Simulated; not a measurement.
SiF2Me2 (C2H6F2Si). Charge 0, multiplicity 1. Geometry PBE0-D4/def2-SVP.

```xyz
11

Si    0.229   -0.251   -0.553
F     0.624    0.552   -1.907
F     0.527   -1.814   -0.872
C    -1.582   -0.043   -0.244
H    -1.829    1.011   -0.045
H    -1.904   -0.639    0.623
H    -2.163   -0.371   -1.119
C     1.346    0.301    0.813
H     1.122   -0.237    1.747
H     1.230    1.379    1.004
H     2.398    0.111    0.553
```

B3LYP takes the VWN-RPA correlation.

(1) Estimate the orbital energies around the gap (eV) with HF/6-31G, BLYP-D4/def2-TZVP, B3LYP-D4/6-31G, PBE0-D4/def2-SVP, PBE0-D4/def2-TZVP.

## Answers

(1) 
```tsv
orbital	HF/6-31G	BLYP-D4/def2-TZVP	B3LYP-D4/6-31G	PBE0-D4/def2-SVP	PBE0-D4/def2-TZVP
HOMO−9	-18.31	-10.73	-12.43	-12.68	-12.81
HOMO−8	-18.22	-10.69	-12.42	-12.67	-12.79
HOMO−7	-17.42	-10.16	-11.63	-11.94	-12.12
HOMO−6	-16.91	-10.16	-11.58	-11.84	-11.95
HOMO−5	-16.19	-10.14	-11.58	-11.83	-11.93
HOMO−4	-15.77	-9.58	-11.11	-11.21	-11.30
HOMO−3	-15.55	-9.42	-10.83	-11.17	-11.29
HOMO−2	-15.48	-9.26	-10.69	-11.09	-11.29
HOMO−1	-14.75	-9.01	-10.38	-10.62	-10.72
HOMO	-12.68	-7.52	-8.91	-8.99	-9.05
LUMO	4.93	0.06	1.36	1.42	0.88
LUMO+1	5.44	0.85	1.68	2.11	1.70
LUMO+2	5.81	1.04	2.05	2.40	1.88
LUMO+3	6.22	1.06	2.72	2.66	1.89
LUMO+4	7.12	1.73	3.45	3.39	2.54
LUMO+5	7.23	1.86	3.59	3.68	2.70
```

Timing: 5 timed runs behind this (inputs of 11 atoms) needed 1.4 to 4.4 s of wall time each (median 3.4 s), on 4 threads of Intel Xeon at 2.5 GHz. For example: PBE0-D4/def2-SVP single point, 2.8 s; B3LYP-D4/6-31G single point, 3.4 s; BLYP-D4/def2-TZVP single point, 4.3 s; PBE0-D4/def2-TZVP single point, 4.4 s. Each time covers all that its run computed. The hosts were shared, so the times are rough. The program was a development build.
